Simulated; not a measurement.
Consider the ligand exchange at a Ga–C bond: `C=CN[CH2][GaH2]` + H–F → `[F][GaH2]` + `C=CNC`.

Isolated molecules relaxed with PBE0-D4/def2-TZVP; ΔE leaves out vibrations. CCSD(T)/CBS is the MP2 limit (def2-TZVPP, def2-QZVPP) plus CCSD(T) − MP2 in def2-TZVPP, frozen cores. This one scheme is used for every species. DFT in def2-TZVPP. B3LYP here is the variant with VWN-RPA as its local correlation; programs differ in this. For Ga outer-core shells are correlated without core-valence functions, which leaves a few kJ/mol of doubt a bond. Scalar relativity is left out up to krypton. One conformer a species, not always the lowest.

```tsv
level	ΔE (kJ/mol)	difference from CCSD(T)/CBS
PBE-D4	-68.9	0.4
r2SCAN-D4	-76.5	-7.2
PBE0-D4	-68.9	0.4
B3LYP-D4	-89.6	-20.3
ωB97X-V	-87.5	-18.2
ωB97M-V	-81.5	-12.2
B2PLYP	-94.1	-24.8
PBE	-79.7	-10.4
r2SCAN	-79.0	-9.7
PBE0	-78.2	-8.9
B3LYP	-107.2	-37.9
HF/def2-TZVPP	-136.9	-67.6
MP2/def2-TZVPP	-65.5	3.8
SCS-MP2/def2-TZVPP	-84.0	-14.7
CCSD/def2-TZVPP	-82.6	-13.3
CCSD(T)/def2-TZVPP	-72.8	-3.5
HF/def2-QZVPP	-141.0	-71.7
MP2/def2-QZVPP	-64.9	4.4
SCS-MP2/def2-QZVPP	-84.3	-15.0
HF/CBS(def2)	-141.5	-72.2
MP2/CBS(def2)	-62.0	7.3
CCSD/CBS(def2)	-79.1	-9.8
CCSD(T)/CBS	-69.3	0
```

Largest T1 diagnostic among the species: 0.015.

The D4 term adds +17.7 kJ/mol with B3LYP and +9.3 kJ/mol with PBE0; it sums over pairs of atoms, weighted by their polarisabilities, and B3LYP, whose exchange is more repulsive, gets the larger term. In def2-TZVPP, CCSD(T) changes the Hartree–Fock value by +64.1 kJ/mol (the triples alone add +9.8 kJ/mol) and MP2 changes it by +71.4 kJ/mol.

CCSD(T)/CBS has its own doubt, a few kJ/mol and more with outer-core shells, so smaller differences from it don't rank the levels.

Wall times of runs on species here (2 to 13 atoms): PBE-D4/def2-TZVPP single point (4 runs), 0.2 to 3 s each on 2 threads, plus one NVIDIA H100 GPU for one of the runs; PBE0-D4/def2-TZVP vibrational analysis (3 runs), 1.2 s to 2.2 min each on 2 threads. The processor was AMD EPYC 7R13 (where recorded). Some hosts and some GPUs were shared with other jobs. The program was a development build.
